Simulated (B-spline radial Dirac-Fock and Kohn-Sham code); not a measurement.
Form factor and incoherent scattering function of Pu⁶⁹⁺

System: Pu⁶⁹⁺ in the configuration 1s2 2s2 2p6 3s2 3p6 3d7.

Input file task.json (cfg lists n, l and occupation; rrms is the nuclear radius in fm):

```json
{"items": [{
  "Z": 94,
  "q": 69,
  "cfg": [[1, 0, 2], [2, 0, 2], [2, 1, 6], [3, 0, 2], [3, 1, 6], [3, 2, 7]],
  "A": 244,
  "rrms": 5.8948,
  "do": ["scatter"],
  "s": [0.0, 0.09, 0.12, 0.14, 0.17, 0.21, 0.26, 0.31, 0.38, 0.47, 0.57, 0.7, 0.85, 1.04, 1.27, 1.56, 1.9, 2.32, 2.84, 3.47, 4.23, 5.17, 6.32],
  "pz": [0, 0.1, 0.2, 0.3, 0.4, 0.5, 0.6, 0.8, 1.0, 1.2, 1.4, 1.6, 1.8, 2.0, 2.5, 3.0, 4.0, 5.0, 7.0, 10.0, 15.0, 20.0, 30.0, 40.0, 60.0, 100.0],
  "hv_scatter": [1000, 5000, 8047.8, 17479.3, 20000, 30000, 50000, 1000000]
}]}
```

Command: `python xray_run.py task.json out`

These are calculated numbers from a radial finite-basis atomic code; the model is Dirac-Fock orbitals of the configuration average with a finite nucleus. f₀ is the Fourier transform of the spherical electron density, S the Waller-Hartree incoherent function, and s = sin θ/λ.

```tsv
s (Å⁻¹)	f₀	S
0	25.000	0.000
0.09	24.980	0.018
0.12	24.964	0.032
0.14	24.951	0.044
0.17	24.928	0.065
0.21	24.890	0.099
0.26	24.831	0.151
0.31	24.760	0.214
0.38	24.641	0.320
0.47	24.454	0.486
0.57	24.202	0.708
0.7	23.810	1.052
0.85	23.273	1.520
1.04	22.477	2.204
1.27	21.369	3.141
1.56	19.808	4.433
1.9	17.853	6.010
2.32	15.430	7.919
2.84	12.681	10.073
3.47	9.991	12.279
4.23	7.763	14.394
5.17	6.183	16.388
6.32	5.150	18.210
```

f₀ starts at the number of electrons, 25, and has fallen to half at s ≈ 2.88 Å⁻¹. The sum of ⟨r²⟩ over the electrons is 0.3408 bohr².
